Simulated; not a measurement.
C$_{2}$H$_{5}$O$_{2}$Si, SMILES `[CH]=C[SiH](O)O` radical. The species carries charge 0 and has multiplicity 2.

Cartesian coordinates in Å:
```
C 1.669 0.792 0.401
C 0.386 0.980 0.301
Si -0.811 -0.453 0.149
O 0.063 -1.837 0.079
O -1.774 -0.285 -1.164
H 2.592 1.348 0.500
H -0.021 2.000 0.304
H -1.758 -0.477 1.283
H 1.013 -1.731 0.175
H -1.360 -0.337 -2.027
```

Question: What are the harmonic wavenumbers in cm⁻¹ at PBE0-D4/def2-TZVP (finite differences of forces, unscaled)? (Estimate.)

Answer: Computed: 82, 159, 177, 258, 287, 354, 381, 563, 641, 764, 795, 836, 848, 864, 898, 914, 971, 1136, 1657, 2265, 3027, 3238, 3891, 3918.

Question: Is this a minimum?

Answer: Yes, all 24 modes are real.

Question: Give the ideal-gas thermochemistry at 298.15 K and 1 bar (rigid rotor, harmonic oscillator; point group C1, symmetry number 1).

Answer: Zero-point energy 173.0 kJ/mol; H(298) − E = 194.6 kJ/mol; entropy 349.3 J/(mol·K), of which translation 164.9, rotation 110.0, vibration 68.7, electronic 5.8; G(298) − E = 90.4 kJ/mol. Modes under 100 cm⁻¹ are hindered rotations or soft bends, so the harmonic entropy is rough.

Wall-clock times of runs on this molecule (10 atoms): PBE0-D4/def2-TZVP relaxation, 31 s; PBE0-D4/def2-TZVP vibrational analysis, 99 s. They ran on 4 threads of Intel Xeon Platinum 8488C. The hosts were shared, so the times are rough. The program was a development build.
